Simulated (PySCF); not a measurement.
## Successive ionisation energies of radon

Calculated with PySCF 2.14, two-component X2C-1e (Gaussian nucleus, no Breit or QED terms), each ion in its own even-tempered basis; GMP2 freezes the deep shells of the larger ions and drops the highest virtual spinors; eV.

| ion | configuration | GHF (spin-free) | GHF (screened spin-orbit) | GMP2 (screened spin-orbit) | NIST | kind |
| --- | --- | --- | --- | --- | --- | --- |
| Rn⁶⁴⁺ | [Ar] 3d4 | 7212.1 | 7289.1 | 7290.0 | 7283 ± 24 | theoretical |
| Rn⁶⁵⁺ | [Ar] 3d3 | 7379.3 | 7453.3 | 7454.1 | 7450 ± 30 | theoretical |
| Rn⁶⁶⁺ | [Ar] 3d2 | 7547.6 | 7633.5 | 7633.3 | 7630 ± 40 | theoretical |
| Rn⁶⁷⁺ | [Ar] 3d1 | 7706.8 | 7800.2 | 7799.9 | 7800 ± 40 | theoretical |
| Rn⁶⁸⁺ | [Ar] | 8471.3 | 8268.1 | 8269.3 | 8260 ± 50 | theoretical |
| Rn⁶⁹⁺ | [Ne] 3s2 3p5 | 8613.7 | 8413.0 | 8414.3 | 8410 ± 50 | theoretical |
| Rn⁷⁰⁺ | [Ne] 3s2 3p4 | 8756.9 | 8571.5 | 8572.2 | 8570 ± 60 | theoretical |
| Rn⁷¹⁺ | [Ne] 3s2 3p3 | 8948.9 | 8718.5 | 8719.3 | 8710 ± 60 | theoretical |
| Rn⁷²⁺ | [Ne] 3s2 3p2 | 9094.1 | 9619.9 | 9621.7 | 9610 ± 70 | theoretical |
| Rn⁷³⁺ | [Ne] 3s2 3p1 | 9240.6 | 9793.2 | 9793.1 | 9780 ± 90 | theoretical |
| Rn⁷⁴⁺ | [Ne] 3s2 | 10136.0 | 10134.3 | 10138.3 | 10120 ± 90 | theoretical |
| Rn⁷⁵⁺ | [Ne] 3s1 | 10298.8 | 10297.1 | 10298.0 | 10290 ± 100 | theoretical |
